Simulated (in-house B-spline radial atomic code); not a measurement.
Ionisation energies along the 18-electron series, configuration [Ne] 3s2 3p6, as differences of self-consistent energies. Dirac energy differences include first-order Breit, QED and recoil terms. NIST's values go from ground level to ground level; the uncertainty of those that are theory runs from under 0.1 % in few-electron ions to several per cent in heavy many-electron ones. Computed with a B-spline radial code for spherical atoms: Dirac-Hartree-Fock, average of the configuration, finite nuclei.

For ions that NIST doesn't list, the configuration is carried over from the isoelectronic series.

```
   ion  configuration after  ionisation energy (eV)  IE/(q+1)² (eV)  Breit and QED recoil part (eV)  tabulated value (eV)    tabulated kind  computed minus tabulated (eV)
 Es81+         [Ne] 3s2 3p5                 12069.0          1.7949                         -23.583                 11570  tabulated theory                            499
 Fm82+         [Ne] 3s2 3p5                 12375.8          1.7965                         -24.549                 11850  tabulated theory                            526
 Md83+         [Ne] 3s2 3p5                       ?               ?                               ?                     ?  tabulated theory                              ?
 No84+         [Ne] 3s2 3p5                 13004.5          1.7999                         -26.586                 12420  tabulated theory                            584
 Lr85+         [Ne] 3s2 3p5                 13326.6          1.8019                         -27.658                 12710  tabulated theory                            617
 Rf86+         [Ne] 3s2 3p5                 13654.0          1.8039                         -28.769                 13010  tabulated theory                            644
 Db87+         [Ne] 3s2 3p5                 13986.7          1.8061                         -29.919                 13300  tabulated theory                            687
 Sg88+         [Ne] 3s2 3p5                       ?               ?                               ?                     ?  tabulated theory                              ?
 Bh89+         [Ne] 3s2 3p5                 14668.9           1.811                         -32.344                 13900  tabulated theory                            769
 Hs90+         [Ne] 3s2 3p5                 15018.5          1.8136                         -33.623                 14200  tabulated theory                            819
 Mt91+         [Ne] 3s2 3p5                 15374.0          1.8164                         -34.947                 14500  tabulated theory                            874
 Ds92+         [Ne] 3s2 3p5                 15735.4          1.8193                          -36.32                 14800  tabulated theory                            935
 Rg93+         [Ne] 3s2 3p5                 16103.0          1.8224                         -37.741                     -                 -                              -
 Cn94+         [Ne] 3s2 3p5                 16476.9          1.8257                         -39.213                     -                 -                              -
 Fl96+         [Ne] 3s2 3p5                 17244.3          1.8327                         -42.309                     -                 -                              -
 Mc97+         [Ne] 3s2 3p5                 17638.2          1.8365                         -43.937                     -                 -                              -
 Lv98+         [Ne] 3s2 3p5                       ?               ?                               ?                     -                 -                              -
 Ts99+         [Ne] 3s2 3p5                 18447.2          1.8447                         -47.357                     -                 -                              -
Og100+         [Ne] 3s2 3p5                 18862.9          1.8491                         -49.151                     -                 -                              -
```

(1) Fill in the row of Md83+.

(2) Fill in the row of Sg88+.

(3) Fill in the row of Lv98+.

Where a p, d or f electron is removed, the computed value is a mean over both j, so it misses the tabulated one by a part of the spin-orbit splitting; averaging over terms and missing correlation add to the gap, relatively most at low charge.

Results:

(1) ionisation energy (eV): 12687.6; IE/(q+1)² (eV): 1.7981; Breit and QED recoil part (eV): -25.55; tabulated value (eV): 12130; computed minus tabulated (eV): 558.

(2) ionisation energy (eV): 14325.0; IE/(q+1)² (eV): 1.8085; Breit and QED recoil part (eV): -31.11; tabulated value (eV): 13600; computed minus tabulated (eV): 725.

(3) ionisation energy (eV): 18039.1; IE/(q+1)² (eV): 1.8405; Breit and QED recoil part (eV): -45.619.

Time and hardware: 38 timed runs behind this took 0.27 to 0.7 s of wall time each (median 0.4 s), on one thread (processor not recorded).
